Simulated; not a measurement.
Values are calculated unless marked as measured or tabulated.
Species: Eu+. Configuration: [Xe] 4f7 6s1 (the NIST ground configuration). Level of theory: scalar-relativistic Kohn-Sham, PBE, spin-polarised, spherical densities, point nucleus; open shells are filled with parallel spins first (spin-orbit coupling, left out, can overturn this in heavy ions) (a radial shooting solver on a logarithmic mesh with Libxc functionals).

Unscreened Slater integrals over Kohn-Sham orbitals (eV). They are taken over the spin-up orbitals. Empty in this configuration: 5d.

| integral | value |
|---|---|
| F0(6s,6s) | 6.4388 |
| F0(6s,4f) | 8.3388 |
| G3(6s,4f) | 0.34547 |
| F0(6s,5p) | 7.9845 |
| G1(6s,5p) | 0.62884 |
| F0(6s,5s) | 8.1141 |
| G0(6s,5s) | 0.33309 |
| F0(6s,5d) | 7.2292 |
| G2(6s,5d) | 2.4837 |
| F0(4f,4f) | 27.172 |
| F2(4f,4f) | 12.505 |
| F4(4f,4f) | 7.7696 |
| F6(4f,4f) | 5.5687 |
| F0(4f,5p) | 17.954 |
| F2(4f,5p) | 6.3955 |
| G2(4f,5p) | 3.6442 |
| G4(4f,5p) | 2.7388 |
| F0(4f,5s) | 20.259 |
| G3(4f,5s) | 4.1470 |
| F0(4f,5d) | 11.687 |
| F2(4f,5d) | 2.7823 |
| F4(4f,5d) | 1.3621 |
| G1(4f,5d) | 1.5595 |
| G3(4f,5d) | 1.1479 |
| G5(4f,5d) | 0.84731 |
| F0(5p,5p) | 15.179 |
| F2(5p,5p) | 8.1442 |
| F0(5p,5s) | 16.316 |
| G1(5p,5s) | 10.850 |
| F0(5p,5d) | 10.888 |
| F2(5p,5d) | 4.8043 |
| G1(5p,5d) | 5.3676 |
| G3(5p,5d) | 3.2678 |
| F0(5s,5s) | 17.821 |
| F0(5s,5d) | 11.254 |
| G2(5s,5d) | 3.1750 |
| F0(5d,5d) | 8.9337 |
| F2(5d,5d) | 4.4634 |
| F4(5d,5d) | 2.8790 |

Derived for the open shells (J is the average intra-shell exchange parameter used in DFT+U). 4f: F4/F2 = 0.621, F6/F2 = 0.445, J = (286 F2 + 195 F4 + 250 F6)/6435 = 1.008 eV.

Timing: the run behind this needed 0.31 s (wall time) on one thread (processor not recorded).
